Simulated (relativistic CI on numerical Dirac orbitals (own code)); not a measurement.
No4+: sensitivity of the levels to the model

Base calculation: Dirac-Coulomb-Breit CI, separate exchange-only KLI orbitals for each configuration, model QED (radiative potential, 1s self-energy scaled to tabulated hydrogen-like ionisation energies), valence Slater integrals scaled by 0.85, P86 correlation energy added to each configuration.

Configurations in the expansion (outside the closed core [Xe] 4f14 5d10): 5f12.6s2.6p6, 5f11.6s2.6p6.6d, 5f14.6s2.6p4, 5f11.6s2.6p6.7s, 5f13.6s2.6p5, 5f12.6s2.6p5.6d, 5f11.6s2.6p6.7p, 5f12.6s2.6p5.6f, 5f12.6s2.6p5.7s, 5f11.6s2.6p6.8s, 5f11.6s2.6p6.8p, 5f10.6s2.6p6.7s2, 5f14.6p6, 5f14.6s.6p5, 5f13.6s.6p6, 5f12.6s2.6p5.8s. Levels of other configurations are missing.

Variants: (1) no correlation estimate; (2) self-excluded LDA correlation estimate; (3) one mean potential for all configurations; (4) non-relativistic limit. Shifts of the energy above 5f12.6s2.6p6 3H_6, in cm⁻¹, for the lowest level and the first level of each name with at least 55 % of one term (blank where a level changes its place among those of its configuration and J or its character, or is not in the variant):

```csv
Level,Base,Δ(1),Δ(2),Δ(3),Δ(4)
5f12.6s2.6p6 3H_6,0.0,0.0,0.0,0.0,0.0
5f12.6s2.6p6 3F_4,3424.7,+2.5,-0.8,-5.5,
5f12.6s2.6p6 3H_5,17460.3,+0.1,0.0,+126.9,-17460.3
5f12.6s2.6p6 3F_3,22382.6,+0.2,-0.3,+117.4,-17557.1
5f12.6s2.6p6 3P_0,33555.0,-4.0,-0.1,+19.4,-8283.9
5f12.6s2.6p6 3H_4,38192.4,+2.2,-0.5,+253.9,
5f12.6s2.6p6 1I_6,38247.4,-4.3,+0.5,+68.6,-14131.7
5f12.6s2.6p6 3P_1,41384.9,-7.6,+0.9,+80.1,-16113.8
5f12.6s2.6p6 1S_0,79281.4,+5.2,-1.8,+231.4,-24337.3
5f11.6s2.6p6.6d 5G°_6,114662.5,-4396.7,-335.1,+20662.5,
5f11.6s2.6p6.6d 5H°_7,116765.2,-4393.8,-335.3,+20745.9,+82320.0
5f11.6s2.6p6.6d 5L°_10,126378.7,-4395.6,-333.8,+21660.4,+79574.8
5f13.6s2.6p5 3F_4,127103.6,+1106.5,-281.9,+738.5,-99553.8
5f13.6s2.6p5 3G_5,127800.1,+1115.5,-283.5,+803.1,-95246.8
```

At this charge configurations can still be misplaced by up to about 7 % of their energy. Levels and lines within the n = 5 or 6 shells can be off by up to 10 % or somewhat more, and those that change n by about 2 %, since core polarisation is missing. Levels that differ in their count of f electrons can be misplaced by several ten thousand cm⁻¹, since the correlation energy of f electrons is missing or only estimated; rates across such gaps can be off by orders of magnitude.

Ionisation energy from the two ground configurations alone: base 58.76 eV; no correlation estimate 57.14 eV; self-excluded LDA correlation estimate 59.05 eV. The NIST ASD value (theoretical) is 60 eV. The gap of more than 2 % comes from missing correlation, or from a tabulated value that is itself an estimate.

LS names give the leading component of a level, which can be under half, so a name can repeat, a term be missing and a line seem to break the LS rules.

Timing: 5 timed runs behind this took 2.8 to 5.3 s of wall time each (median 5.3 s), on one thread (processor not recorded).
